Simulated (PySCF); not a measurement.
Numbering as in the mapped SMILES `[CH3:1]/[CH:2]=[C:3](\[CH3:4])[CH2:5][SiH3:6]`; H(Xn) means a hydrogen on atom n.

GIAO PBE0/pcSseg-1 shifts (PySCF 2.14.0 with density-fitted response routines, gas phase, non-relativistic, equivalent atoms averaged), each against references optimised in the same way as the molecule (TMS).

On the GFN2-xTB geometry: C3 143.4, C2 124.9, C5 26.0, C4 19.9, C1 15.7, Si6 -70.1, H(C2) 5.68, H(Si6) 3.83, H(C5) 1.80, H(C4) 1.73, H(C1) 1.65 ppm.

Task: What changes on the PBE0-D3(BJ)/def2-SVP geometry?

Result: 
| atoms | δ (ppm) | change |
| --- | --- | --- |
| C3 | 142.8 | -0.6 |
| C2 | 126.5 | +1.6 |
| C5 | 23.8 | -2.2 |
| C4 | 19.0 | -0.9 |
| C1 | 15.0 | -0.7 |
| Si6 | -64.3 | +5.8 |
| H(C2) | 5.55 | -0.13 |
| H(Si6) | 3.85 | +0.02 |
| H(C5) | 1.66 | -0.14 |
| H(C4) | 1.63 | -0.10 |
| H(C1) | 1.57 | -0.08 |

Part of each change is the reference's own: σ(TMS, C) goes from 186.9 to 184.4 ppm, σ(TMS, Si) goes from 349.2 to 352.0 ppm, σ(TMS, H) goes from 31.72 to 31.27 ppm.

Bonds between heavy atoms that differ most (equivalent bonds averaged): C5–Si6 1.909 → 1.895 Å, C2–C3 1.329 → 1.344 Å, C3–C5 1.495 → 1.502 Å, C3–C4 1.501 → 1.506 Å. Mean change of bonds to hydrogen: C–H +0.013 Å, Si–H +0.032 Å.

Timing: of two timed runs behind this (PBE0/pcSseg-1 NMR shielding; inputs of 18 atoms), the shorter took 38 s of wall time and the longer 61 s, on one thread of Arm Neoverse N1 or Intel Xeon at 2.5 GHz. The hosts were shared with other jobs.
